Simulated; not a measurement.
# Ligand exchange: SiH(CH3)3 + C3H7I → SiH(CH3)2I + C4H10

Species: SiH(CH3)3 (trimethylsilane), singlet; C3H7I `CC(C)I`, singlet; SiH(CH3)2I, singlet; C4H10 (isobutane) `CC(C)C`, singlet. The partners trade CH3 for I: Si–CH3 and C–I bonds give way to Si–I and C–CH3.

Shapes, held fixed at every level: PBE0-D4/def2-TZVP. Programs: an electronic-structure code. The zero-point and thermal change to 298 K, harmonic and unscaled (PBE0-D4/def2-TZVP), is +5.4 kJ/mol.

```
              level                    kind  ΔH(298 K) (kJ/mol)  less CCSD(T)/def2-TZVPP
  PBE-D4/def2-TZVPP                     GGA               -83.8                     +0.7
BHLYP-D4/def2-TZVPP           global hybrid               -92.7                     -8.2
 wB97M-V/def2-TZVPP  range-separated hybrid               -89.2                     -4.7
       MP2/def2-SVP     perturbation theory              -100.6                    -16.1
     MP2/def2-TZVPP     perturbation theory               -87.6                     -3.1
      CCSD/def2-SVP   coupled cluster or CI              -100.8                    -16.3
 CCSD(T)/def2-TZVPP   coupled cluster or CI               -84.5                      0.0
```

The highest level, CCSD(T)/def2-TZVPP, gives ΔH(298 K) = -84.5 kJ/mol; the levels span -100.8 to -83.8. The column of differences is taken from that level and isn't an error. No measured value is set beside it here. For atoms past krypton def2 sets carry core potentials with scalar relativity. Correlated rows may include outer-core shells of I, which these sets cover unevenly.

Run times: 24 timed runs behind this (inputs of 11 to 14 atoms) took 1.5 s to 4.1 min of wall time each (median 7 s), on 4 threads of Arm Neoverse V2 or Intel Xeon 6975P-C (where recorded). For example: PBE-D4/def2-TZVPP single point (4 runs), 1.5 to 4.1 s each; CCSD(T)/def2-TZVPP single point (4 runs), 37 s to 3.9 min each. The times give a sense of scale, and aren't a controlled comparison. Some hosts were shared, and the program was a development build.
